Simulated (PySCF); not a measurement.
Dipole moment and polarisability of Ga(OCMe2)F3

Ga(OCMe2)F3, C₃H₆F₃GaO.
Structure used (PBE0-D3(BJ)/def2-SVP), in Å, numbered top down from 1:
```xyz
14
C3H6F3GaO angstrom
Ga    -0.5616   -1.0447   -2.0269
O     -0.4981   -0.9723   -0.0309
C     -0.0097   -0.0341    0.6096
C     -0.0265   -0.0997    2.0935
C      0.5848    1.1414   -0.0764
H      1.0011    0.0063    2.4756
H     -0.5933    0.7616    2.4838
H     -0.4728   -1.0386    2.4404
H     -0.1835    1.5709   -0.7424
H      1.3777    0.7719   -0.7498
H      0.9738    1.8942    0.6179
F      1.1638   -0.8943   -2.3504
F     -1.4404    0.4560   -2.3102
F     -1.3346   -2.5622   -2.3906
```

Level: PBE0/def2-SVPD (PySCF), static field, nuclei fixed, core orbitals frozen in the response. The polarisability tensor in these axes (au):

```
x   55.86  5.21  2.59
y    5.21 63.32  4.79
z    2.59  4.79 71.69
```

Q: Give the principal values, the mean and the anisotropy Δα = √{½[(α1 − α2)² + (α2 − α3)² + (α1 − α3)²]}.

A: Principal values 53.17, 62.70 and 74.99 au; mean 63.62 au = 9.43 Å³ = 10.49 × 10⁻⁴⁰ C²·m²/J; Δα = 18.94 au (30 % of the mean).

Q: What is the dipole moment, and where does it point?

A: (1.72, 3.30, 6.80) D, 7.75 D in size, pointing from the negative to the positive side. Measured along this direction, the outermost atoms are F14 at the negative end and H6 and H7 at the positive end.

Q: In TDDFT the mean static polarisability is Σ f/ω² over all singlet excitations (ω in hartree). How much of it do the 15 lowest give? Their energies (eV) and oscillator strengths: 5.14, 0.0000; 6.88, 0.0022; 6.96, 0.0008; 7.02, 0.0140; 7.13, 0.0073; 7.17, 0.0003; 7.42, 0.0004; 7.82, 0.0033; 7.97, 0.1131; 8.16, 0.0983; 8.35, 0.0005; 8.46, 0.0018; 8.55, 0.0210; 8.61, 0.0029; 8.62, 0.0413.

A: They add up to 3.50 au, 5.5 % of the 63.62 au; the largest single term is 1.32 au, from the state at 7.97 eV. Terms in order: 0.00, 0.03, 0.01, 0.21, 0.11, 0.00, 0.01, 0.04, 1.32, 1.09, 0.01, 0.02, 0.21, 0.03, 0.41 au. Higher excitations give the rest. The strengths listed sum to 0.307.

Q: Find the Langevin capture rate constant for H3+ (3.023 u) meeting this molecule (183.963 u), k = 2.342 × 10⁻⁹ cm³/s × √(α in Å³ / reduced mass in u).

A: The reduced mass is 2.97 u, so k = 4.17 × 10⁻⁹ cm³/s. The formula leaves out the permanent dipole, which adds to the capture rate.

Q: Rayleigh depolarisation ratio (linearly polarised light, static tensor)?

A: ρ = 3Δα²/(45ᾱ² + 4Δα²) = 1076.3/(182140 + 1435.1) = 0.00586.

One conformer (not necessarily the lowest) at the PBE0-D3(BJ)/def2-SVP geometry, without solvent, vibrations or thermal averaging. The calculation is non-relativistic, for gallium too.

The run behind these numbers computed excited states and ΔSCF ions as well. Time: 6.3 min (with the writing of density and orbital grids); peak memory 1.2 GiB. Hardware: one thread of an Arm Neoverse V1, no GPU, shared host with 64 logical CPUs at a one-minute load of 28.
